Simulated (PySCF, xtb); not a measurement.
Al(All)(Me)(OH) (C4H9AlO), SMILES C=C[CH2][Al]([CH3])[OH]. The values are those of a single conformer.

Harmonic wavenumbers (cm⁻¹) from GFN2-xTB (xtb 6.7.1) at its own minimum, in rising order: 34, 54, 63, 96, 150, 182, 215, 396, 411, 478, 479, 536, 584, 623, 635, 683, 859, 894, 947, 1010, 1018, 1083, 1172, 1289, 1298, 1409, 1443, 1453, 1458, 1690, 2892, 2905, 2946, 2956, 2977, 3029, 3090, 3117, 3769.

Task: What does PySCF 2.14.0 with PBE0-D3(BJ)/def2-SVP give at its own minimum? (Estimate from the structure and the level; the computed values follow.)

Result: 66, 88, 128, 162, 192, 209, 275, 327, 425, 525, 556, 626, 653, 682, 707, 736, 869, 884, 947, 962, 1002, 1045, 1196, 1213, 1306, 1406, 1426, 1426, 1443, 1659, 3046, 3110, 3142, 3155, 3158, 3165, 3214, 3268, 3985. Paired by order, the mean absolute difference is 71 cm⁻¹ and the zero-point energies are 71.9 and 74.9 kcal/mol.
